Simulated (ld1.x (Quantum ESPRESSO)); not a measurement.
Scattering properties, PAW potential for radium

```json
{
 "Element": "radium",
 "Generator": "ld1.x (Quantum ESPRESSO) 7.5",
 "Type": "PAW",
 "Functional": "LDA (PZ)",
 "Relativity": "scalar-relativistic",
 "Frozen core": "[Xe] 4f14 5d10",
 "Valence charge": "10",
 "Reference configuration": "6s2 6p6 6d0 7s1 7p0 (charge +1)",
 "Partial waves": "6s (bound): rcut 2.15, rcutus 2.40 bohr; 7s (bound): rcut 2.15, rcutus 2.40 bohr; 6p (bound): rcut 3.25, rcutus 3.95 bohr; 7p (bound, empty): rcut 3.25, rcutus 3.95 bohr; 6d (bound, empty): rcut 3.60, rcutus 4.85 bohr; 6d channel at -0.1 Ry: rcut 3.60, rcutus 4.85 bohr",
 "Local potential": "all-electron potential smoothed inside 3.05 bohr (lloc = -1)",
 "Core correction": "a·sin(br)/r model core, default radius (core density twice the valence density)",
 "Augmentation charge": "BG, radius 2.05 bohr"
}
```

The phase is arctan(r·u′/u) with u = r·R(r), unwrapped; energies in Ry, scanned from -5 to 5 Ry. A pole is an energy at which the radial function vanishes at the test radius. The pseudo phase is shifted by a multiple of π to meet the all-electron one at the reference energy, and phase errors are pseudo minus all-electron; the curves can meet again beyond the range given. Levels narrower than the energy grid can be missing from the lists of poles.

Problem. For each channel, where are the poles, and over which energies does the pseudopotential scatter like the atom?

Solution.

| channel | radius (bohr) | reference energy (Ry) | poles, all-electron | poles, pseudo | unbroken range about the reference energy with phases within 0.05 rad | phase error 1 Ry above the reference energy (rad) |
| --- | --- | --- | --- | --- | --- | --- |
| s | 5.23 | -0.59 | -0.29, 1.90 | -0.29, 1.76, 4.94 | below 0.4 | +0.042 |
| p | 5.23 | -0.35 | -1.64, 0.28, 2.69 | -1.64, 0.24, 2.70 | -1.3 to 0.7 | -0.040 |
| d | 5.23 | -0.47 | -0.34, 1.31, 3.98 | -0.96, -0.34, 0.71 | -0.7 to 0.1 | -0.412 |

The ghost test of this file was not conclusive. Its overlap operator is not positive definite in a basis up to 400 Ry (lowest eigenvalue s -2.34, p -0.48, d -1.71), so the file is unfit for use: the generalised eigenproblem breaks down once the basis is large enough, and its test numbers describe a broken file.

Phases in the p channel:

| E (Ry) | all-electron | pseudo |
| --- | --- | --- |
| -5.00 | 1.480 | 1.480 |
| -4.48 | 1.474 | 1.474 |
| -3.96 | 1.467 | 1.467 |
| -3.44 | 1.458 | 1.458 |
| -2.92 | 1.446 | 1.446 |
| -2.40 | 1.428 | 1.429 |
| -1.88 | 1.397 | 1.399 |
| -1.36 | -1.775 | -1.846 |
| -0.84 | -1.907 | -1.913 |
| -0.32 | -3.611 | -3.612 |
| 0.20 | -4.680 | -4.693 |
| 0.72 | -4.851 | -4.901 |
| 1.24 | -5.439 | -6.609 |
| 1.76 | -7.630 | -7.700 |
| 2.28 | -7.799 | -7.810 |
| 2.80 | -7.866 | -7.862 |
| 3.32 | -7.927 | -7.904 |
| 3.84 | -8.056 | -7.955 |
| 4.36 | -10.065 | -8.058 |
| 4.88 | -10.856 | -8.675 |

The run behind this needed 1.8 s on one thread (processor not recorded).
